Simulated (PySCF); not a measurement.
## Highest orbital energy against ionisation energy along group 16

Calculated with PySCF 2.14, no spin-orbit coupling. Each cell gives −ε(HOMO) / ΔSCF in eV; NIST values include spin-orbit coupling, (s) semi-empirical, (t) theoretical.

```json
{"species": "O⁺ (aug-cc-pVTZ-DK, spin-free X2C)", "UHF": "36.186 / 34.556", "LDA": "26.430 / 35.562", "PBE": "26.364 / 35.263", "PBE0": "28.969 / 35.295", "r2SCAN": "27.281 / 35.463", "NIST (lowest levels)": "35.121"}
{"species": "S⁺ (aug-cc-pVTZ-DK, spin-free X2C)", "UHF": "23.449 / 22.713", "LDA": "17.876 / 23.388", "PBE": "17.916 / 23.310", "PBE0": "19.483 / 23.377", "r2SCAN": "18.455 / 23.513", "NIST (lowest levels)": "23.338"}
{"species": "Se⁺ (aug-cc-pVTZ-DK, spin-free X2C)", "UHF": "21.425 / 20.842", "LDA": "16.433 / 21.464", "PBE": "16.400 / 21.301", "PBE0": "17.847 / 21.396", "r2SCAN": "16.910 / 21.576", "NIST (lowest levels)": "21.196 ± 0.01"}
{"species": "Te⁺ (aug-cc-pVTZ-DK3, spin-free X2C)", "UHF": "18.828 / 18.351", "LDA": "14.594 / 18.938", "PBE": "14.527 / 18.752", "PBE0": "15.792 / 18.856", "r2SCAN": "14.975 / 18.992", "NIST (lowest levels)": "18.6 ± 0.4"}
{"species": "Po⁺ (aug-cc-pVTZ-DK3, spin-free X2C)", "UHF": "17.929 / 17.498", "LDA": "13.913 / 18.066", "PBE": "13.810 / 17.849", "PBE0": "15.021 / 17.957", "r2SCAN": "14.254 / 18.079", "NIST (lowest levels)": "19.3 ± 1.7 (s)"}
```

Question: How far is −ε(HOMO) from ΔSCF on average for each method, and why?

Answer: UHF 0.77 eV; LDA -5.63 eV; PBE -5.49 eV; PBE0 -3.95 eV; r2SCAN -5.15 eV. Hartree-Fock orbital energies lack relaxation and so exceed the ΔSCF value; semilocal functionals have convex E(N) from self-interaction, so their HOMO lies far too high; exact exchange moves hybrids part of the way back.

Of two of the runs behind this (PySCF), the shorter needed 0.64 s of wall time and the longer 2.5 s, on one thread of Arm Neoverse V2. The hosts were shared with other jobs, which can slow a run. Work shared with other runs, such as the integrals, isn't counted.
